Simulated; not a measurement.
A set of 12 reactions (redistribution), with CCSD(T)/CBS values in kJ/mol:

| reaction | ΔE |
| --- | --- |
| `[BH2][SbH][CH3]` + `[CH3][GeH]([SH])[Cl]` → `[BH2][Sb]([CH3])[CH3]` + `[SH][GeH2][Cl]` | 24.5 |
| `O[SiH](O)[O][GeH3]` + `[OH][GeH2][Br]` → `[GeH3][Br]` + `[OH][GeH2][O][SiH](O)O` | -18.4 |
| `[AlH2][BH]O[SiH3]` + `[CH3][GeH2][SH]` → `C[BH][AlH2]` + `[SiH3][O][GeH2][SH]` | 71.7 |
| `CCB(F)Br` + `[CH3][GeH2][F]` → `CCB(F)F` + `[CH3][GeH2][Br]` | -97.2 |
| `C#CBCO` + `FC[SiH2]S` → `C#CBF` + `OCC[SiH2]S` | -217.3 |
| `CB[SiH](O)Cl` + `[CH3][Al]([AlH2])[SiH3]` → `CB[SiH]([SiH3])Cl` + `[CH3][Al]([OH])[AlH2]` | -45.0 |
| `CC[O][SbH][SiH3]` + `C[O][Ga]([CH3])[SH]` → `CC[O][SbH][O]C` + `[CH3][Ga]([SiH3])[SH]` | 30.8 |
| `[SH][InH][SH]` + `[CH3][AlH][GeH3]` → `[CH3][In]([SH])[SH]` + `[AlH2][GeH3]` | 13.0 |
| `N[SiH2][CH2][GeH3]` + `NCBCl` → `N[CH2][GeH3]` + `N[SiH2]CBCl` | -3.3 |
| `[SiH3]B(Cl)[SeH]` + `CO[Si](F)(Cl)Cl` → `CO[Si](F)(Cl)[SeH]` + `[SiH3]B(Cl)Cl` | 34.2 |
| `[CH3][Mo](=[O])(=[O])[F]` + `[CH3][Cd][SH]` → `[CH3][Mo]([CH3])(=[O])=[O]` + `[F][Cd][SH]` | 85.3 |
| `[SiH3]B(Cl)[SeH]` + `CB(Cl)Cl` → `CB([SiH3])Cl` + `ClB(Cl)[SeH]` | 25.0 |

Gas-phase electronic energies from the program, PBE0-D4/def2-TZVP geometries. CBS: MP2 limit from def2 TZ/QZ plus the TZ coupled-cluster correction, frozen cores. DFT in def2-TZVPP. Elements past krypton have def2 core potentials. For Br, Cd, Ga, Ge, In, Mo, Sb, Se outer-core shells are correlated without core-valence functions, which leaves a few kJ/mol of doubt a bond. Scalar relativity is left out up to krypton. One conformer a species, not always the lowest.

(1) Give the mean, mean absolute and largest difference (level minus CCSD(T)/CBS, kJ/mol) for: r2SCAN-D4, PBE0-D4, ωB97M-V, B2PLYP, PBE0, HF/def2-TZVPP, MP2/def2-TZVPP, CCSD/def2-TZVPP, CCSD(T)/def2-TZVPP, HF/def2-QZVPP, SCS-MP2/def2-QZVPP, HF/CBS(def2), MP2/CBS(def2), CCSD/CBS(def2). (An estimate is asked.)

The largest T1 diagnostic in the set is 0.025, for `[CH3][Mo]([CH3])(=[O])=[O]` (customary mark 0.02).

CCSD(T)/CBS is a level of theory with its own doubt, and the functionals carry their triple-zeta basis error, so these figures describe this set and don't rank the functionals.

## Answers

(1) The program gave:
```
             level  mean  mean absolute  largest
         r2SCAN-D4   2.0            3.6     11.1
           PBE0-D4   1.8            3.7     12.0
           ωB97M-V   1.2            3.1      7.9
            B2PLYP   1.6            2.7     10.9
              PBE0   2.7            4.4     14.7
     HF/def2-TZVPP   1.0            5.8    -15.2
    MP2/def2-TZVPP   1.0            4.3     18.9
   CCSD/def2-TZVPP   1.1            2.4      6.0
CCSD(T)/def2-TZVPP   1.2            2.1      9.4
     HF/def2-QZVPP   0.5            5.8    -13.4
SCS-MP2/def2-QZVPP   0.2            2.5      7.3
      HF/CBS(def2)   0.4            5.8    -13.2
     MP2/CBS(def2)  -0.1            3.0     -9.6
    CCSD/CBS(def2)  -0.1            1.1     -3.4
```

Wall times of runs on species here (4 to 15 atoms): PBE0-D4/def2-TZVPP single point (47 runs), 0.85 to 18 s each on 2 to 4 threads, plus one NVIDIA H100 GPU for 5 of the runs; B97M-V/def2-TZVPP single point (32 runs), 2.7 to 16 s each on 2 to 4 threads, plus one NVIDIA H100 GPU for one of the runs; wB97M-V/def2-TZVPP single point (47 runs), 3.5 to 22 s each on 2 to 4 threads, plus one NVIDIA H100 GPU for 5 of the runs; CCSD(T)/def2-QZVPP single point (3 runs), 11 s to 5.4 min each on one NVIDIA H100 GPU, with 2 threads; PBE0-D4/def2-TZVP relaxation (47 runs), 3.8 s to 4.2 min each on 2 to 4 threads, plus one NVIDIA H100 GPU for 7 of the runs; PBE0-D4/def2-TZVP vibrational analysis (32 runs), 13 s to 7.9 min each on 2 to 4 threads, plus one NVIDIA H100 GPU for 2 of the runs. They ran on various AMD EPYC, Arm Neoverse and Intel Xeon processors (where recorded). Some hosts and some GPUs were shared, and the program was a development build.
